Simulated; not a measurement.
Reactions of `CCO[Si](C)(F)Cl`.

Computed with an electronic-structure code on PBE0-D4/def2-TZVP structures; ΔE is electronic, products minus reactants. CCSD(T)/CBS is the MP2 limit (def2-TZVPP, def2-QZVPP) plus CCSD(T) − MP2 in def2-TZVPP, frozen cores. This one scheme is used for every species, atoms too. DFT in def2-TZVPP. B3LYP here is the variant with VWN-RPA as its local correlation; programs differ in this. Open shells (•) are unrestricted, without spin–orbit coupling. Spin–orbit coupling would lower the free atoms: a little for C, Cl, F, O, Si. Bonds to Sc are less sure, by a few kJ/mol each and by 10 to 20 or more in all where they break to atoms, as the def2 sets lack core-valence functions. Scalar relativity is left out up to krypton. One conformer a species, not always the lowest.

| reaction | PBE-D4 (kcal/mol) | B3LYP-D4 (kcal/mol) | PBE0-D4 (kcal/mol) | MP2/CBS(def2) (kcal/mol) | CCSD(T)/CBS(def2) (kcal/mol) |
| --- | --- | --- | --- | --- | --- |
| `CCO[Si](C)(F)Cl` + `[F][Sc]([F])[F]` → `CCO[Si](C)(F)F` + `[F][Sc]([F])[Cl]` | -6.4 | -9.1 | -8.5 | -9.4 | -10.6 |
| `CCO[Si](C)(F)Cl` → 3 C• + Cl• + F• + 8 H• + O• + Si• | 1453.5 | 1428.2 | 1433.0 | 1463.2 | 1435.4 |
| `CCO[Si](C)(F)Cl` + `BCC#C` → `B[Si](C)(F)Cl` + `C#CCOCC` | 50.8 | 54.7 | 53.2 | 58.2 | 55.5 |
| `CCO[Si](C)(F)Cl` + `CO[SiH](O)O` → `CC[Si](O)(O)OC` + `C[Si](O)(F)Cl` | -19.2 | -17.9 | -19.6 | -20.5 | -19.3 |
| `CCO[Si](C)(F)Cl` + H–F → `C[Si](F)(F)Cl` + `CCO` | -7.6 | -7.0 | -7.2 | -6.0 | -6.8 |
| `CCO[Si](C)(F)Cl` → `C[SiH](F)Cl` + `CC=O` | 46.0 | 47.3 | 50.0 | 51.7 | 49.7 |
| `CCO[Si](C)(F)Cl` + `C=C` → `C=C[Si](C)(F)Cl` + `CCO` | 24.4 | 27.8 | 25.4 | 27.2 | 27.2 |
| `CCO[Si](C)(F)Cl` + `N=C=O` → `C[Si](F)(Cl)N=C=O` + `CCO` | 4.2 | 4.8 | 3.7 | 4.0 | 4.5 |
| `CCO[Si](C)(F)Cl` → `CC(C)O[SiH](F)Cl` | 10.4 | 10.3 | 10.5 | 9.6 | 9.5 |
| `CCO[Si](C)(F)Cl` → `F[Si]Cl` + `CCOC` | 81.1 | 83.6 | 86.9 | 92.5 | 87.5 |

Largest T1 diagnostic: 0.018, for `N=C=O`.

Wall-clock times of runs on species here (2 to 17 atoms): PBE-D4/def2-TZVPP single point (22 runs), 0.2 to 6.5 s each on 2 to 4 threads, plus one NVIDIA H100 GPU for 6 of the runs; PBE0-D4/def2-TZVP vibrational analysis (16 runs), 1.2 s to 5.2 min each on 2 to 4 threads, plus one NVIDIA H100 GPU for one of the runs. They ran on various AMD EPYC, Arm Neoverse and Intel Xeon processors (where recorded). Some hosts and some GPUs were shared with other jobs. The program was a development build.
